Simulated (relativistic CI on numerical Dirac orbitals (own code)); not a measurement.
Am XXXIV: q coefficients

Calculated at this level of theory: Dirac-Coulomb-Breit CI, separate exchange-only KLI orbitals for each configuration, derivatives by finite differences, unscaled Slater integrals, QED left out (own radial code, finite nucleus).

Configurations in the expansion (outside the closed core [Kr] 4d10): 4f¹⁴5s², 4f¹⁴5s5p, 4f¹⁴5p², 4f¹⁴5s5d, 4f¹⁴5d², 4f¹⁴5s5f, 4f¹²5s²5p², 4f¹³5s²5p. Levels of other configurations are missing.

With x = (α/α₀)² − 1 an excitation energy changes as ω = ω₀ + qx; K = 2q/ω₀ is the relative enhancement. Terms are leading LS components, so labels can repeat.

Lowest level 4f¹⁴5s² ¹S0.

```
        Level  ω₀ (cm⁻¹)    q (cm⁻¹)       K
4f¹⁴5s5p ³P°0     538900      138300   0.513
4f¹⁴5s5p ³P°1     584474      153100   0.524
  4f¹⁴5p² ³P0    1224160      306400   0.501
4f¹⁴5s5p ³P°2    1268883    1.19e+06    1.88
4f¹⁴5s5p ¹P°1    1367208   1.171e+06    1.71
  4f¹⁴5p² ³P1    1911845   1.338e+06     1.4
  4f¹⁴5p² ¹D2    1920791   1.336e+06    1.39
4f¹³5s²5p ³D3    2003069  -1.523e+06   -1.52
4f¹³5s²5p ³G4    2007404  -1.523e+06   -1.52
4f¹³5s²5p ³G3    2114365  -1.423e+06   -1.35
4f¹³5s²5p ³F2    2125021  -1.407e+06   -1.32
 4f¹⁴5s5d ³D1    2238804   1.235e+06     1.1
 4f¹⁴5s5d ³D2    2259855   1.238e+06     1.1
 4f¹⁴5s5d ³D3    2372810   1.377e+06    1.16
 4f¹⁴5s5d ¹D2    2412232   1.415e+06    1.17
  4f¹⁴5p² ³P2    2663092   2.314e+06    1.74
  4f¹⁴5p² ¹S0    2700469   2.371e+06    1.76
4f¹³5s²5p ³G5    2733441     -464900   -0.34
4f¹³5s²5p ¹D2    2738179     -460200  -0.336
4f¹³5s²5p ¹F3    2748766     -464400  -0.338
4f¹³5s²5p ³F4    2760065     -463400  -0.336
4f¹³5s²5p ³D1    2833984     -362000  -0.255
4f¹³5s²5p ³G4    2850528     -362200  -0.254
```

At this charge energies of transitions that change n are usually good to better than 1 %, and those within a shell (Δn = 0) to a few per cent.
